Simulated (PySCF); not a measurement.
## Spinor energies of Th(85+) (thorium, charge +85)

Start: [He] 2s2 2p1; 2p3/2 filled at m_j = +3/2. Calculated with PySCF 2.14 in an uncontracted even-tempered set (16 s from 84 bohr⁻², ratio 2.4; 13 p from 110 bohr⁻², ratio 2.4; 5 d from 350 bohr⁻², ratio 2.6; 4 f from 520 bohr⁻², ratio 2.6): generalised Hartree-Fock with the X2C-1e Hamiltonian and a Gaussian nucleus; one run each with spin-orbit coupling (SO) screened by Boettger's factors, then bare. This is a chosen level, not necessarily the ground level.

```
spinor shell  electrons  ε, screened SO (eV)  ε, bare SO (eV)  weight of nominal j (bare SO)  rms radius, bare SO (bohr)
       1s1/2          2            -121648.5        -121649.1                          1.000                      0.0157
       2s1/2          2             -30332.5         -30332.7                          1.000                      0.0617
       2p3/2          1             -26316.2         -26296.3                          1.000                      0.0598
```

```
   quantity   screened SO       bare SO
E (hartree)  -12391.71223  -12390.97806
        M_J           3/2           3/2
       ⟨J²⟩         3.750         3.750
       ⟨L²⟩         2.000         2.000
       ⟨S²⟩         0.750         0.750
```

Each row is a mean over spinors that exchange with the open shell spreads, by up to 84.903 eV (2s1/2).

Breit and QED terms are absent; they matter most for the inner s and p1/2 levels.

Densities and radii are taken from the X2C orbitals without a picture-change correction, which distorts them close to the nucleus.
